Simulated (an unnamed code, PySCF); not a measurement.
Isomers of C2H5NO, B3LYP-D3(BJ)/def2-TZVP minima; one conformer of each, the lowest of an xTB search, which can miss the lowest at this level.

A: C/C=N/O

B: CNC=O

C: O=C(N)C

The values were computed with the unnamed code (Gaussian basis) for Hartree–Fock, density functionals and correlated methods; PySCF for the dispersion terms.

Task: Rank these by electronic energy (lowest first), as r2SCAN-D4/def2-TZVPP gives it.

Result: C (0.00 kcal/mol), B (11.05 kcal/mol), A (53.56 kcal/mol)

The unnamed code is a program for electronic structure.
